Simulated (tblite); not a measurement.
Q: Write Cartesian coordinates for InChI=1S/C6H8F3OP/c7-5(8)6(9)11(10)3-1-2-4-11/h1-4H2 as optimised with GFN2-xTB.

A: 
```
atom  x, y, z in Å
O1     1.306    0.010   -2.176
P2     0.643   -0.103   -0.877
C3     1.872   -0.358    0.482
F4     1.967   -1.558    1.070
C5     2.719    0.620    0.762
F6     2.580    1.804    0.181
F7     3.719    0.629    1.625
C8    -0.578   -1.448   -0.627
C9    -1.644   -0.806    0.255
C10   -1.834    0.622   -0.259
C11   -0.451    1.274   -0.325
H12   -0.972   -1.703   -1.614
H13   -0.136   -2.342   -0.188
H14   -1.299   -0.776    1.290
H15   -2.578   -1.366    0.223
H16   -2.266    0.582   -1.262
H17   -2.509    1.190    0.381
H18   -0.399    2.088   -1.047
H19   -0.149    1.652    0.652
```

Any rigid rotation of these coordinates is as good. Atoms count from 1 in this order. The 5-membered ring P2–C8–C9–C10–C11 has internal angles of 96.4° to 107.4°; it is puckered, 0.20 Å rms from its mean plane, widest ring torsion 52°. P2 (phosphoryl phosphorus) has angles from 96.4° to 118.6°. Of the pairs four or more bonds apart, F4···H13 is among the closest relative to their van der Waals radii: 2.57 Å, 96 % of the sum of Bondi's values. The C–C distances run from 1.324 Å (C3=C5, drawn double) to 1.530 Å (C10–C11, drawn single), a spread of 0.206 Å.

Bonds between heavy atoms (Å): O1=P2 1.463, P2–C3 1.850, C3–F4 1.340, C3=C5 1.324, C5–F6 1.326, C5–F7 1.321, P2–C8 1.834, C8–C9 1.525, C9–C10 1.530, C10–C11 1.530, P2–C11 1.844.

Computed geometry: GFN2-xTB, gas phase.

Point group: C1 (no symmetry element, even within 0.4 Å). Its GFN2-xTB frequencies are all real (lowest 34 cm⁻¹). One conformer, not necessarily the lowest (O1–P2–C3–F4 -108°, O1–P2–C8–C9 -143°, P2–C8–C9–C10 40°, C8–C9–C10–C11 -52°, C9–C10–C11–P2 37°). 3 starts were optimised and ended at 0.00, 0.01 and 0.06 kcal/mol (GFN2-xTB); the lowest of these is shown.

Time: 0.75 s of wall time. Hardware: an Arm Neoverse V1 with one thread, shared host with 32 logical CPUs at a one-minute load of 17. That covers the optimisation of the geometry.
